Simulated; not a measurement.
Reactions of C$_{2}$H$_{10}$BNSi (`CB(C)[SiH2]N`).

Calculated with an electronic-structure code (gas phase, PBE0-D4/def2-TZVP geometries, no zero-point term in ΔE). CCSD(T)/CBS adds triple-zeta CCSD(T) − MP2 to the extrapolated MP2 energy (def2 sets, frozen cores). This one scheme is used for every species. Functionals use def2-TZVPP. No spin–orbit coupling; open shells (•) take unrestricted orbitals. For Ge outer-core shells are correlated without core-valence functions, which leaves a few kJ/mol of doubt a bond. Scalar relativity is left out up to krypton. Each species was taken in one conformer, which may not be the lowest.

| reaction | PBE0-D4 (kcal/mol) | HF/CBS(def2) (kcal/mol) |
| --- | --- | --- |
| `CB(C)[SiH2]N` + `C[SiH3]` → `CB(C)C[SiH3]` + `N[SiH3]` | -10.2 | -12.0 |
| `CB(C)[SiH2]N` + `B[N](C)[GeH3]` → `C[B](C)[GeH3]` + `BN(C)[SiH2]N` | -17.6 | -17.5 |
| `CB(C)[SiH2]N` → `CBN[SiH2]C` | -36.7 | -40.1 |
| `CB(C)[SiH2]N` → `BN(C)[SiH2]C` | -17.5 | -21.4 |
| `CB(C)[SiH2]N` + CH₃SH → `CSB(C)C` + `N[SiH3]` | -29.2 | -29.2 |
| `CB(C)[SiH2]N` → `BN([SiH3])CC` | -7.7 | -12.9 |
| `CB(C)[SiH2]N` + `CS[SiH2]O` → `CS[SiH2][SiH2]N` + `CB(C)O` | -19.3 | -14.4 |
| `CB(C)[SiH2]N` + H₂ → `CB[SiH2]N` + CH₄ | -4.8 | -11.8 |
| `CB(C)[SiH2]N` + `FB[O][GeH3]` → `CB(C)[SiH3]` + `[NH2][GeH2][O]BF` | 3.1 | 3.8 |
| `CB(C)[SiH2]N` → `C[B]C`• + `N[SiH2]`• | 80.7 | 59.6 |

Q: Give the CCSD(T)/CBS values in the same order. (Best estimate.)

A: The calculation gave: -11.6, -18.1, -38.7, -20.1, -30.3, -10.6, -17.2, -5.2, 2.9, 85.0 kcal/mol.

Largest T1 diagnostic: 0.015, for `N[SiH2]`•.

Wall-clock times of runs on species here (2 to 16 atoms): PBE0-D4/def2-TZVPP single point (23 runs), 0.05 to 7 s each on 2 to 4 threads, plus one NVIDIA H100 GPU for one of the runs; PBE0-D4/def2-TZVP vibrational analysis (21 runs), 0.15 s to 7.2 min each on 2 to 4 threads, plus one NVIDIA H100 GPU for one of the runs. They ran on various AMD EPYC, Arm Neoverse and Intel Xeon processors (where recorded). Some hosts and some GPUs were shared with other jobs. The program was a development build.
